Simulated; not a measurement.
```yaml
crystal:
  periodic: [false, false, false]
  atoms:
    - {symbol: C, position_ang: [-1.545457, 0.476447, 2.209181]}
    - {symbol: C, position_ang: [-0.030567, 0.481719, 2.180173]}
    - {symbol: C, position_ang: [0.261622, -0.991175, 2.894205]}
    - {symbol: C, position_ang: [-0.672278, -1.753150, 2.868381]}
    - {symbol: C, position_ang: [-2.106498, -0.803382, 2.293816]}
    - {symbol: C, position_ang: [2.169616, 0.772241, -1.009154]}
    - {symbol: C, position_ang: [2.807707, 1.634832, -1.875640]}
    - {symbol: C, position_ang: [1.801716, 2.392950, -2.767087]}
    - {symbol: C, position_ang: [0.455034, 2.258021, -2.972303]}
    - {symbol: C, position_ang: [-0.144986, 1.407789, -2.325086]}
    - {symbol: C, position_ang: [-1.920347, -0.654111, -0.737807]}
    - {symbol: C, position_ang: [-1.033867, -2.933988, -0.097778]}
    - {symbol: I, position_ang: [1.676565, -2.686117, 0.325443]}
    - {symbol: Mo, position_ang: [-0.527681, -1.247631, 0.673889]}
    - {symbol: O, position_ang: [-3.102290, -0.536364, -1.372856]}
    - {symbol: O, position_ang: [-1.670836, -4.143606, -0.509735]}
    - {symbol: P, position_ang: [0.627388, 0.110932, -1.027793]}
    - {symbol: H, position_ang: [-2.187736, 1.295390, 1.667661]}
    - {symbol: H, position_ang: [0.700672, 0.939832, 2.240385]}
    - {symbol: H, position_ang: [1.312673, -1.119260, 2.969118]}
    - {symbol: H, position_ang: [-0.963160, -2.762534, 3.007573]}
    - {symbol: H, position_ang: [-3.058913, -1.211957, 2.281985]}
    - {symbol: H, position_ang: [2.925827, 0.149875, -0.453636]}
    - {symbol: H, position_ang: [3.930143, 2.004175, -1.792262]}
    - {symbol: H, position_ang: [2.343774, 3.189586, -3.515377]}
    - {symbol: H, position_ang: [-0.054365, 2.808986, -3.709998]}
    - {symbol: H, position_ang: [-1.130115, 1.180627, -2.466757]}
basis:
  gaussian: {orbitals: def2-mTZVP, final_grid: {core_spheres: 20, valence_spheres: 16, degree: 47}}
hamiltonian: {xc: {name: wPBEh}, pseudopotentials: {relativity: none}}
scf: {lower_state_search: light}
relax: {f_tol: 0.0001, max_steps: 1}
output: {forces: true}
```

```sh
$ dft run in.yaml --threads 2 --pin off --events-out ev --progress --plain --max-ram 22528MiB --backend cuda --devices 0, --max-vram 18GiB
```

Shortened log:

```
Functional definition: wPBEh
4023 factors; integrals over basis functions are off by at most 7.2e-4 eV
286 factors; integrals over basis functions are off by at most 2.0e-7 eV
mean field evaluation 1: about -35884.6793 eV, gradient 1.2e2 eV
mean field evaluation 2: about -35669.9495 eV, gradient 3.1e2 eV
mean field evaluation 4: about -35907.3364 eV, gradient 7.4e1 eV
mean field evaluation 8: about -35918.5097 eV, gradient 5.3e0 eV
mean field evaluation 16: about -35918.9581 eV, gradient 5.4e-2 eV
mean field -35918.95806966 eV, -1319.9973623158 hartree, gradient 5.1e-5 eV, S^2 0.000000; 0 other end points of the search recorded, 0 dependent functions left out
reference -35918.95814251 eV, -1319.9973649930 hartree; 76, 76 occupied and 321, 321 virtual orbitals, 4023 factors
relax step   1: F+E_penalty+E_count = -35918.95806966 eV  Δ(F+E_penalty+E_count) = +0.000e0 eV  max|allowed force component| = 1.488e1 eV/Å  Δτ_max = 0.0000 Å  (44 SCF iters, accepted)
Error: geometry relaxation did not converge after 1 steps: max|allowed force component| = 1.49e1 eV/Å (threshold 1.0e-4). Raise `relax.max_steps` over both its present limit and 1, loosen `relax.f_tol`, or start from a geometry closer to equilibrium. Where this run's directory can be resumed (`checkpoint.write`), a resume goes on for up to `relax.max_steps` more
```

In this input the relaxation is allowed too few steps for its threshold. The SCF steps converged, but the relaxation ran out of steps.

Cost: the calculation behind this (27 atoms in its input) lasted 27 s of wall time on one NVIDIA H100 GPU, with 2 threads of AMD EPYC 7R13. The host and GPU were shared, so the time is rough. The program was a development build.
